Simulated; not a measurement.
Reactions of `[OH][Zr]([F])([SH])[Cl]`.

Gas-phase electronic energies from the program, PBE0-D4/def2-TZVP geometries. CCSD(T)/CBS adds triple-zeta CCSD(T) − MP2 to the extrapolated MP2 energy (def2 sets, frozen cores). This one scheme is used for every species. Functionals use def2-TZVPP. B3LYP here is the variant with VWN-RPA as its local correlation; programs differ in this. Elements past krypton have def2 core potentials. For Ge, Se, W, Zr outer-core shells are correlated without core-valence functions, which leaves a few kJ/mol of doubt a bond. Scalar relativity is left out up to krypton. One conformer a species, not always the lowest.

```csv
reaction,MP2/CBS(def2) (kJ/mol),B3LYP-D4 (kJ/mol),HF/CBS(def2) (kJ/mol),CCSD/CBS(def2) (kJ/mol),CCSD(T)/CBS(def2) (kJ/mol)
`[OH][Zr]([F])([SH])[Cl]` + `O[SiH](O)[SiH2][SiH3]` → `[OH][Zr]([OH])([SH])[Cl]` + `O[SiH](F)[SiH2][SiH3]`,-2,4,-3,-2,-1
`[OH][Zr]([F])([SH])[Cl]` + `C#C[Si](F)(F)F` → `C#[C][Zr]([OH])([F])[Cl]` + `F[Si](F)(F)S`,53,51,50,50,51
`[OH][Zr]([F])([SH])[Cl]` + `C[N](C)[W]([OH])(=[S])=[S]` → `C[N](C)[Zr]([F])([SH])[Cl]` + `[OH][W]([OH])(=[S])=[S]`,60,45,48,51,51
`[OH][Zr]([F])([SH])[Cl]` + `[SiH3][GeH2][Cl]` → `[F][Zr]([SH])([Cl])[Cl]` + `[OH][GeH2][SiH3]`,36,38,41,39,36
`[OH][Zr]([F])([SH])[Cl]` + `CNBS` → `C[NH][Zr]([OH])([F])[Cl]` + `SBS`,70,71,82,71,70
`[OH][Zr]([F])([SH])[Cl]` + `CCOB(F)F` → `CC[O][Zr]([OH])([F])[Cl]` + `FB(F)S`,18,18,30,21,20
`[OH][Zr]([F])([SH])[Cl]` + `[OH][Ge][F]` → `[OH][Zr]([F])([F])[SH]` + `[OH][Ge][Cl]`,-12,-20,-13,-16,-15
`[OH][Zr]([F])([SH])[Cl]` + `[F][Ge]([F])([Cl])[SeH]` → `[OH][Zr]([F])([Cl])[SeH]` + `[F][Ge]([F])([SH])[Cl]`,1,6,1,2,2
`[OH][Zr]([F])([SH])[Cl]` + `O=C[SiH](O)O` → `[OH][Zr]([OH])([F])[SH]` + `O=C[SiH](O)Cl`,35,35,45,36,36
```

Largest T1 diagnostic: 0.023, for `[OH][W]([OH])(=[S])=[S]`.

Wall-clock times of runs on species here (4 to 14 atoms): PBE0-D4/def2-TZVPP single point (28 runs), 0.65 to 8 s each on 2 to 4 threads, plus one NVIDIA H100 GPU for 4 of the runs; PBE0-D4/def2-TZVP vibrational analysis (23 runs), 16 s to 4.2 min each on 2 to 4 threads, plus one NVIDIA H100 GPU for 4 of the runs. They ran on various AMD EPYC, Arm Neoverse and Intel Xeon processors (where recorded). Some hosts and some GPUs were shared with other jobs. The program was a development build.
